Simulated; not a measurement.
Computed with an electronic-structure code on PBE0-D4/def2-TZVP structures; ΔE is electronic, products minus reactants. CBS: MP2 limit from def2 TZ/QZ plus the TZ coupled-cluster correction, frozen cores. This one scheme is used for every species. DFT in def2-TZVPP. B3LYP here is the variant with VWN-RPA as its local correlation; programs differ in this. One conformer a species, not always the lowest.

`BN[SiH2]C` → `BCN[SiH3]`  (isomerisation)

Question: Is it downhill or uphill in electronic energy at CCSD(T)/CBS, and by how much? (An estimate is asked.)

Answer: the program gave: Uphill: ΔE = +54.4 kcal/mol.

Question: What do these levels give: PBE-D4, BLYP, B3LYP, RPA@PBE/def2-TZVPP, MP2/def2-TZVPP, SCS-MP2/def2-QZVPP? (Estimate.)

Answer: The calculation gave: PBE-D4 53.0, BLYP 53.1, B3LYP 53.3, RPA@PBE/def2-TZVPP 53.2, MP2/def2-TZVPP 55.6, SCS-MP2/def2-QZVPP 54.3 kcal/mol.

Largest T1 diagnostic among the species: 0.012.

Leaving LDA and LC-ωPBE aside and taking each functional with its dispersion term where it has one, the values, not all of them listed here, spread over 2.2 kcal/mol, from revPBE-D4 to r2SCAN-D4. In def2-TZVPP, CCSD(T) changes the Hartree–Fock value by +2.7 kcal/mol (the triples alone add +0.5 kcal/mol) and MP2 changes it by +3.8 kcal/mol.

Wall times of runs on species here (12 atoms): revPBE-D4/def2-TZVPP single point (2 runs), 1.6 to 4.3 s each; PBE0-D4/def2-TZVPP single point (2 runs), 2.4 to 5 s each; MP2/def2-QZVPP single point, 21 s; PBE0-D4/def2-TZVP vibrational analysis (2 runs), 1.8 to 3.8 min each. They ran on 2 threads of Intel Xeon 6975P-C (where recorded). Some hosts were shared, and the program was a development build.
